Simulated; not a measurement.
Results of a calculation; reference values are marked as such.
Valence configurations of Es (all share [Rn]). Code: a radial shooting solver on a logarithmic mesh with Libxc functionals. Model: Dirac Kohn-Sham, PBE, spin-unpolarised, spherical densities, point nucleus; open shells fill j = l - 1/2 first. Energies are relative to 5f11 7s2; eigenvalues in eV.

| valence | E (eV) | e(5f5/2) | e(5f7/2) | e(6d3/2) | e(7p1/2) | e(7s1/2) |
|---|---|---|---|---|---|---|
| 5f11 7s2 | 0.000 | -5.246 | -3.475 | - | - | -4.022 |
| 5f11 7s1 7p1 | 2.809 | -6.557 | -4.782 | - | -1.907 | -4.798 |
| 5f11 6d1 7s1 | 3.145 | -4.951 | -3.181 | -0.845 | - | -3.999 |
| 5f10 6d1 7s2 | 4.097 | -9.432 | -7.559 | -1.947 | - | -4.684 |
| 5f10 7s2 7p1 | 4.794 | -11.762 | -9.882 | - | -2.358 | -5.776 |
| 5f11 6d2 | 6.302 | -4.862 | -3.095 | -0.923 | - | - |
| 5f10 6d2 7s1 | 6.903 | -8.641 | -6.771 | -1.569 | - | -4.434 |
| 5f10 6d1 7s1 7p1 | 7.251 | -10.603 | -8.728 | -2.816 | -2.152 | -5.378 |
| 5f9.5 6d1.5 7s2 | 7.286 | -11.484 | -9.560 | -2.415 | - | -4.911 |

NIST lists [Rn] 5f11 7s2 as the ground configuration; this level of theory agrees among the configurations tried. The energies are those of spherical spin-averaged densities, not of single terms. No valid solution was reached for [Rn] 5f12 7s1.

Time and hardware: 10 timed runs behind this (1 unconverged or failed) lasted 0.31 to 2.9 s of wall time each (median 0.33 s), on one thread (processor not recorded).
